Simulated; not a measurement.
[3.6]paracyclophane, `c1cc2ccc1CCCCCCc1ccc(cc1)CCC2`, relaxed as a singlet with RKS PBE-D4/def2-SVP, starting from the GFN2-xTB geometry. Force threshold 0.03 eV/Å.

Single mean-field runs in def2-SVP are fitted with def2-universal-jkfit.

Start:

```xyz
47

C    -1.3329   -1.9563    0.9569
C    -1.3075   -1.1465    2.0754
C    -1.9074    0.1058    2.0623
C    -2.5396    0.5198    0.8985
C    -2.5696   -0.2923   -0.2194
C    -1.9685   -1.5436   -0.2063
C    -1.9760   -2.4099   -1.4332
C    -1.0551   -1.8437   -2.5204
C     0.3650   -1.6403   -2.0021
C     1.3109   -1.1621   -3.0987
C     2.7018   -0.8141   -2.5643
C     2.8300    0.6421   -2.0992
C     2.0246    0.9908   -0.8789
C     2.4387    0.5720    0.3808
C     1.7823    0.9928    1.5205
C     0.6878    1.8467    1.4413
C     0.2375    2.2136    0.1816
C     0.8958    1.7943   -0.9606
C     0.0978    2.4489    2.6868
C    -0.4927    1.4461    3.6830
C    -1.8943    0.9653    3.2937
H    -0.8604   -2.9281    0.9912
H    -0.8199   -1.4950    2.9750
H    -3.0210    1.4875    0.8688
H    -3.0733    0.0467   -1.1137
H    -2.9919   -2.4814   -1.8299
H    -1.6431   -3.4165   -1.1714
H    -1.4488   -0.8861   -2.8675
H    -1.0441   -2.5286   -3.3726
H     0.3477   -0.9119   -1.1904
H     0.7399   -2.5826   -1.5947
H     0.8840   -0.2854   -3.5903
H     1.3972   -1.9488   -3.8526
H     2.9497   -1.4841   -1.7390
H     3.4399   -0.9733   -3.3542
H     3.8840    0.8321   -1.8752
H     2.5419    1.3001   -2.9223
H     3.3103   -0.0621    0.4684
H     2.1524    0.6866    2.4892
H    -0.6206    2.8639    0.0905
H     0.5428    2.1234   -1.9280
H     0.9000    2.9961    3.1928
H    -0.6698    3.1755    2.4119
H    -0.5595    1.9301    4.6609
H     0.1754    0.5895    3.7823
H    -2.3017    0.3890    4.1302
H    -2.5395    1.8340    3.1429
```

| step | energy (eV) | largest force component (eV/Å) | SCF passes |
| --- | --- | --- | --- |
| 1 | -22157.9751 | 0.856 | 20 |
| 2 | -22158.3141 | 0.260 | 20 |
| 3 | -22158.3443 | 0.085 | 21 |
| 4 | -22158.3461 | 0.022 | 21 |

Force components are those of the run's own axes.

End:

```xyz
47

C    -1.387   -1.999    0.972
C    -1.354   -1.183    2.109
C    -1.975    0.081    2.114
C    -2.640    0.491    0.943
C    -2.673   -0.325   -0.195
C    -2.044   -1.585   -0.203
C    -2.012   -2.431   -1.456
C    -1.060   -1.869   -2.530
C     0.373   -1.665   -2.034
C     1.336   -1.193   -3.127
C     2.740   -0.817   -2.625
C     2.890    0.637   -2.132
C     2.102    1.028   -0.899
C     2.504    0.600    0.385
C     1.831    1.026    1.536
C     0.723    1.897    1.456
C     0.294    2.285    0.174
C     0.970    1.861   -0.980
C     0.096    2.473    2.712
C    -0.521    1.481    3.716
C    -1.921    0.959    3.345
H    -0.888   -2.982    0.992
H    -0.835   -1.537    3.015
H    -3.139    1.474    0.924
H    -3.197    0.025   -1.100
H    -3.035   -2.515   -1.884
H    -1.696   -3.463   -1.192
H    -1.456   -0.895   -2.896
H    -1.066   -2.549   -3.411
H     0.367   -0.937   -1.196
H     0.756   -2.617   -1.600
H     0.893   -0.318   -3.658
H     1.420   -1.990   -3.898
H     3.046   -1.520   -1.818
H     3.476   -0.964   -3.444
H     3.968    0.822   -1.929
H     2.614    1.320   -2.964
H     3.386   -0.055    0.484
H     2.198    0.704    2.524
H    -0.577    2.952    0.077
H     0.623    2.204   -1.969
H     0.888    3.045    3.245
H    -0.671    3.225    2.424
H    -0.595    1.984    4.703
H     0.171    0.623    3.867
H    -2.318    0.388    4.213
H    -2.604    1.825    3.209
```

By distances, no bond broke or formed. The bond that changes most is C10–H32, from 1.09 to 1.11 Å (atoms count from 1).

No frequencies were taken in this run, so the end may be a saddle point.

Hardware: 2 threads of AMD EPYC 7R13 on a shared host and a share (18 GiB) of an NVIDIA H100 80GB HBM3. Wall time 15 s, peak host memory 0.9 GiB.
